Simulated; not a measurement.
Charge is removed step by step from the 6s down level of neutral plutonium, starting from [Xe] 4f14 5d10 5f6 6s(up 1, down 1) 6p6 7s2. All-electron calculation, scalar-relativistic Kohn-Sham, PBE, spin-polarised, spherical densities, point nucleus; open shells are filled with parallel spins first (spin-orbit coupling, left out, can overturn this in heavy ions). Program: a radial shooting solver on a logarithmic mesh with Libxc functionals.

\begin{tabular}{lrrr}
removed (e) & E - E(0) (eV) & eigenvalue (eV) & E minus straight line (eV) \\ \hline
0 & 0.000 & -46.829 & 0.000 \\
0.1 & 4.722 & -47.740 & -0.443 \\
0.2 & 9.537 & -48.679 & -0.794 \\
0.3 & 14.447 & -49.643 & -1.049 \\
0.4 & 19.454 & -50.628 & -1.207 \\
0.5 & 24.561 & -51.634 & -1.265 \\
0.6 & 29.770 & -52.658 & -1.222 \\
0.7 & 35.081 & -53.699 & -1.075 \\
0.8 & 40.498 & -54.755 & -0.824 \\
0.9 & 46.021 & -55.826 & -0.466 \\
1 & 51.652 & -56.911 & 0.000 \\
\end{tabular}

Removing the whole electron costs 51.652 eV by Delta-SCF, against 46.829 eV from minus the eigenvalue at the starting occupation. Slater's transition state (half an electron removed) gives 51.634 eV. Integrating minus the eigenvalue over the occupation (Janak's theorem) gives 51.712 eV. In this scalar-relativistic scheme the density is built from large components alone, so the theorem holds only approximately. The mean slope of the eigenvalue, de/dn, is 10.1 eV per electron.

Time and hardware: 11 timed runs behind this needed 0.49 to 0.5 s of wall time each (median 0.5 s), on one thread (processor not recorded).
